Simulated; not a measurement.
Isolated molecules relaxed with PBE0-D4/def2-TZVP; ΔE leaves out vibrations. CBS: MP2 limit from def2 TZ/QZ plus the TZ coupled-cluster correction, frozen cores. Functionals use def2-TZVPP. B3LYP here is the variant with VWN-RPA as its local correlation; programs differ in this. Elements past krypton have def2 core potentials. For Se, Te outer-core shells are correlated without core-valence functions, which leaves a few kJ/mol of doubt a bond. Scalar relativity is left out up to krypton. Each species was taken in one conformer, which may not be the lowest.

Reaction (redistribution): `P[SiH2][SeH]` + `C[SiH2][TeH]` → `C[SiH2][SiH2][SeH]` + `P[TeH]`

`P[SiH2][SeH]`:

Cartesian coordinates in Å:
```
P -1.027 -0.092 1.653
Si -0.062 -0.580 -0.317
Se 1.147 1.211 -1.049
H 0.166 0.450 2.203
H -1.503 1.170 1.206
H -1.129 -0.928 -1.290
H 0.814 -1.765 -0.131
H 1.594 0.535 -2.275
```

`C[SiH2][TeH]`:

```xyz
9

C    -0.672    1.013   -0.268
Si    0.045   -0.408    0.708
Te    0.885   -2.253   -0.756
H    -1.053    1.783    0.409
H    -1.489    0.670   -0.904
H     0.091    1.465   -0.906
H    -0.993   -1.070    1.543
H     1.141    0.068    1.591
H     2.044   -1.267   -1.417
```

`C[SiH2][SiH2][SeH]`:

```xyz
12

C     0.863   -0.845    1.410
Si   -0.167    0.613    0.843
Si   -1.150    0.154   -1.227
Se    0.502   -0.334   -2.741
H     0.232   -1.720    1.580
H     1.385   -0.613    2.341
H     1.604   -1.103    0.650
H     0.687    1.822    0.664
H    -1.220    0.947    1.846
H    -1.967   -1.090   -1.197
H    -2.011    1.266   -1.716
H     1.243    0.902   -2.452
```

`P[TeH]`:

```xyz
5

P     0.684   -0.617    0.175
Te   -1.018    1.094   -0.342
H    -0.032   -1.711   -0.377
H     0.231   -0.886    1.493
H     0.135    2.120   -0.948
```

Task: Is it downhill or uphill in electronic energy at CCSD(T)/CBS, and by how much? (An estimate is asked.)

Result: Computed: Uphill: ΔE = +51.2 kJ/mol.

Task: What do these levels give: r2SCAN-D4, PBE0-D4, B3LYP-D4, SCS-MP2/def2-TZVPP, CCSD/def2-TZVPP, SCS-MP2/def2-QZVPP? (An estimate is asked.)

Result: the program gave: r2SCAN-D4 48.7, PBE0-D4 46.6, B3LYP-D4 43.9, SCS-MP2/def2-TZVPP 53.5, CCSD/def2-TZVPP 50.7, SCS-MP2/def2-QZVPP 54.2 kJ/mol.

Largest T1 diagnostic among the species: 0.011.

From PBE to PBE0 (25 % exact exchange), in def2-TZVPP and without D4, ΔE moves by +4.4 kJ/mol.

Wall times of runs on species here (5 to 12 atoms): PBE0-D4/def2-TZVPP single point (4 runs), 1.4 to 4.5 s each on 2 to 4 threads; B3LYP-D4/def2-TZVPP single point (4 runs), 1.8 to 6.5 s each on 2 to 4 threads; r2SCAN-D4/def2-TZVPP single point (4 runs), 2 to 7.5 s each on 2 to 4 threads; PBE0-D4/def2-TZVP relaxation (4 runs), 9 to 22 s each on 2 to 4 threads; CCSD(T)/def2-TZVPP single point (4 runs), 15 s to 1.9 min each on 2 to 4 threads; PBE0-D4/def2-TZVP vibrational analysis (3 runs), 35 s to 2.6 min each on 2 threads. They ran on AMD EPYC 9R45 or Arm Neoverse V1 (where recorded). Some hosts were shared with other jobs. The program was a development build.
